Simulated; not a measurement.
Calculated with an electronic-structure code (gas phase, PBE0-D4/def2-TZVP geometries, no zero-point term in ΔE). CCSD(T)/CBS adds triple-zeta CCSD(T) − MP2 to the extrapolated MP2 energy (def2 sets, frozen cores). This one scheme is used for every species. DFT in def2-TZVPP. HSE06 is defined as in plane-wave codes.

`B[SiH]([SiH3])Cl` + CH₄ → `B[SiH](C)Cl` + SiH₄  (formal exchange of groups at the Si–Si bond)

`B[SiH]([SiH3])Cl`:

Cartesian coordinates in Å:
```
B -0.512 -0.442 -1.834
Si 0.735 0.306 -0.475
Si -0.321 0.134 1.620
Cl 2.544 -0.697 -0.347
H -0.363 -1.519 -2.328
H -1.494 0.184 -2.109
H 1.045 1.740 -0.727
H -0.666 -1.285 1.900
H 0.598 0.633 2.676
H -1.567 0.946 1.622
```

CH₄:

Z-matrix (Å, degrees):
```
C
H 1 1.090
H 1 1.090 2 109.5
H 1 1.090 2 109.5 3 -120.0
H 1 1.090 2 109.5 3 120.0
```

`B[SiH](C)Cl`:

Cartesian coordinates in Å:
```
B 1.462 -0.757 0.865
Si -0.135 -0.526 -0.316
C -1.152 1.021 -0.124
Cl 0.968 -0.409 -2.086
H 1.924 -1.837 1.080
H 2.054 0.201 1.268
H -1.029 -1.707 -0.448
H -0.510 1.904 -0.090
H -1.854 1.131 -0.954
H -1.728 0.978 0.805
```

SiH₄:

```xyz
5

Si    0.000    0.000    0.000
H     0.893    0.660    0.985
H    -1.397    0.451    0.220
H     0.078   -1.473    0.170
H     0.426    0.362   -1.375
```

| level | ΔE (kJ/mol) |
| --- | --- |
| PBE-D4 | 22.1 |
| B97M-V | 16.1 |
| B2PLYP | 6.3 |
| HSE06 | 16.7 |
| CAM-B3LYP | 3.9 |
| HF/def2-SVP | -2.0 |
| MP2/def2-TZVPP | 1.7 |
| CCSD/CBS(def2) | 6.5 |

Question: What does CCSD(T)/CBS give? (An estimate is asked.)

Answer: the program gave: +8.0 kJ/mol. The listed levels differ from it by 14.1, 8.1, -1.7, 8.7, -4.1, -10.0, -6.3, -1.5 kJ/mol.

Largest T1 diagnostic among the species: 0.012.

Leaving LDA and LC-ωPBE aside and taking each functional with its dispersion term where it has one, the values, not all of them listed here, spread over 19.0 kJ/mol, from ωB97M-V to PBE-D4. LDA lies −3.9 kJ/mol from PBE without D4. From PBE to PBE0 (25 % exact exchange), in def2-TZVPP and without D4, ΔE moves by −4.3 kJ/mol. In def2-TZVPP, CCSD(T) changes the Hartree–Fock value by +8.8 kJ/mol (the triples alone add +1.5 kJ/mol) and MP2 changes it by +3.8 kJ/mol.

CCSD(T)/CBS has its own doubt, a few kJ/mol and more with outer-core shells, so smaller differences from it don't rank the levels.

Wall-clock times of runs on species here (5 to 10 atoms): CCSD(T)/def2-SVP single point (4 runs), 0.15 to 3.7 s each; PBE0-D4/def2-TZVPP single point (4 runs), 0.25 to 4.7 s each; LC-wPBE/def2-TZVPP single point (2 runs), 3.6 to 4 s each; wB97M-V/def2-TZVPP single point (4 runs), 0.9 to 18 s each; PBE0-D4/def2-TZVP relaxation (4 runs), 0.85 to 86 s each; PBE0-D4/def2-TZVP vibrational analysis (4 runs), 1.7 s to 3.1 min each. They ran on 2 threads of Arm Neoverse V2 (where recorded). Some hosts were shared, so the times are rough. The program was a development build.
